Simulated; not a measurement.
Species: Bk7+. Configuration: [Rn] 5f4 (the NIST ground configuration).

Calculated with a radial shooting solver on a logarithmic mesh with Libxc functionals: scalar-relativistic Kohn-Sham, BLYP, spin-polarised, spherical densities, finite nucleus; open shells are filled with parallel spins first (spin-orbit coupling, left out, can overturn this in heavy ions); Fermi nuclear charge, rms radius 5.82 fm (estimated from 0.836 A^(1/3) + 0.57 fm).

Energy parts (hartree):
| part | energy |
|---|---|
| total | -32038.3945 |
| kinetic | 38534.2596 |
| electron-nucleus | -81534.3731 |
| Hartree | 11478.7225 |
| exchange-correlation | -517.0035 |

Orbitals (lengths in bohr, moments of r in powers of bohr; <r^-3> diverges for s and p1/2; r(max) is where P^2 peaks):
| orbital | occ. | eigenvalue (hartree) | r(max) | <r^-3> | <r> | <r^4> |
|---|---|---|---|---|---|---|
| 1s down | 1 | -4857.358 | 0.007360 | - | 0.01260 | 1.471e-07 |
| 1s up | 1 | -4857.358 | 0.007360 | - | 0.01260 | 1.471e-07 |
| 2s up | 1 | -930.4060 | 0.04444 | - | 0.05284 | 0.00001960 |
| 2s down | 1 | -930.4053 | 0.04444 | - | 0.05284 | 0.00001960 |
| 2p up | 3 | -758.9224 | 0.03857 | 59700 | 0.04999 | 0.00001887 |
| 2p down | 3 | -758.9216 | 0.03857 | 59700 | 0.04999 | 0.00001887 |
| 3s up | 1 | -241.8881 | 0.1262 | - | 0.1365 | 0.0006891 |
| 3s down | 1 | -241.8643 | 0.1262 | - | 0.1365 | 0.0006890 |
| 3p up | 3 | -194.8625 | 0.1303 | 14790 | 0.1419 | 0.0008567 |
| 3p down | 3 | -194.8373 | 0.1303 | 14790 | 0.1419 | 0.0008566 |
| 3d up | 5 | -157.2371 | 0.1068 | 1561 | 0.1295 | 0.0006665 |
| 3d down | 5 | -157.2173 | 0.1068 | 1561 | 0.1295 | 0.0006664 |
| 4s up | 1 | -66.42824 | 0.2802 | - | 0.2938 | 0.01353 |
| 4s down | 1 | -66.41301 | 0.2802 | - | 0.2938 | 0.01353 |
| 4p up | 3 | -51.08882 | 0.3020 | 4002 | 0.3187 | 0.01931 |
| 4p down | 3 | -51.07607 | 0.3021 | 4001 | 0.3187 | 0.01930 |
| 4d up | 5 | -36.77407 | 0.3046 | 389.4 | 0.3297 | 0.02386 |
| 4d down | 5 | -36.75976 | 0.3046 | 389.3 | 0.3297 | 0.02383 |
| 4f up | 7 | -22.03543 | 0.2616 | 89.05 | 0.3212 | 0.02516 |
| 4f down | 7 | -22.01256 | 0.2617 | 89.04 | 0.3211 | 0.02509 |
| 5s up | 1 | -18.12809 | 0.5738 | - | 0.5997 | 0.2246 |
| 5s down | 1 | -18.05289 | 0.5731 | - | 0.5986 | 0.2231 |
| 5p up | 3 | -13.23361 | 0.6395 | 1018 | 0.6754 | 0.3694 |
| 5p down | 3 | -13.13844 | 0.6385 | 1024 | 0.6742 | 0.3671 |
| 5d up | 5 | -8.35901 | 0.7131 | 84.35 | 0.7748 | 0.6797 |
| 5d down | 5 | -8.24980 | 0.7115 | 84.89 | 0.7739 | 0.6791 |
| 6s up | 1 | -5.46802 | 1.168 | - | 1.236 | 3.972 |
| 6s down | 1 | -5.38045 | 1.172 | - | 1.243 | 4.073 |
| 6p up | 3 | -4.09046 | 1.360 | 220.8 | 1.453 | 7.673 |
| 6p down | 3 | -4.02713 | 1.368 | 214.5 | 1.465 | 7.932 |
| 5f up | 4 | -3.78259 | 0.8528 | 12.11 | 1.008 | 2.310 |
| 5f down | 0 | -3.67509 | 0.8520 | 12.02 | 1.015 | 2.414 |
| 6d up | 0 | -2.73155 | 1.685 | 15.10 | 1.830 | 19.78 |
| 6d down | 0 | -2.69584 | 1.699 | 14.56 | 1.850 | 20.60 |
| 7s up | 0 | -2.41347 | 2.346 | - | 2.406 | 54.40 |
| 7s down | 0 | -2.39379 | 2.363 | - | 2.422 | 55.83 |

The highest occupied level is 5f up at -102.93 eV. Spin moment in Bohr magnetons: 4. Summed over all electrons, <r^2> = 37.19 bohr^2, which gives a Langevin (diamagnetic) susceptibility term of -29.5 x 10^-6 cm^3/mol. The density falls to 0.001 e/bohr^3 at r = 2.94 bohr. For comparison, the ionisation energy in NIST's Atomic Spectra Database is 114 eV (theoretical). In exact Kohn-Sham theory the highest level is minus the ionisation energy, but local and semilocal functionals leave it too shallow, through self-interaction and a potential that decays too fast; potentials with the right tail come closer.

Cost: the calculation behind this took 0.36 s (wall time) on one thread (processor not recorded).
